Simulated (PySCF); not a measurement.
Two species compared at the same levels of theory.

First species: C4H14NPSi2.
InChI=1S/C4H14NPSi2/c6-8-4-2-1-3-5-7-8/h5,8H,1-4,6-7H2/t8-/m1/s1

Second species: C₄H₁₄OSi₃.
SMILES: `C[C@H]([SiH2]C=O)[SiH2]C[SiH3]`

Levels: PBE0/pcSseg-1 for HOMO energy, LUMO energy and HOMO–LUMO gap. Geometries: GFN2-xTB. All species are isolated and taken at one optimised geometry, non-relativistic unless stated. Electronic properties by PySCF.

The conformers computed, where there is a choice (atom-mapped SMILES and torsion angles):
- `[CH3:1][C@H:2]([SiH2:3][CH:4]=[O:5])[SiH2:6][CH2:7][SiH3:8]`: C1–C2–Si3–C4 -170°, C2–Si3–C4–O5 25°, C1–C2–Si6–C7 85°, C2–Si6–C7–Si8 -61°

The conformers of `P[Si@H]1CCCCN[SiH2]1` aren't listed.

```tsv
property	column X	column Y
HOMO energy	-6.49 eV	-7.05 eV
LUMO energy	-0.21 eV	-1.58 eV
HOMO–LUMO gap	6.28 eV	5.47 eV
```

Question: Which column belongs to which species?

Answer: Column X is the first species and column Y the second. The first has 22 atoms and 88 electrons, the second 22 and 88.

Question: How does each property change from the first species to the second?

Answer: HOMO energy -0.56 eV; LUMO energy -1.37 eV; HOMO–LUMO gap -0.81 eV.

Cost: of two timed runs behind this (PBE0/pcSseg-1 NMR shielding; inputs of 22 atoms), the shorter took 93 s of wall time and the longer 1.9 min, on one thread of Arm Neoverse N1. The hosts were shared with other jobs.
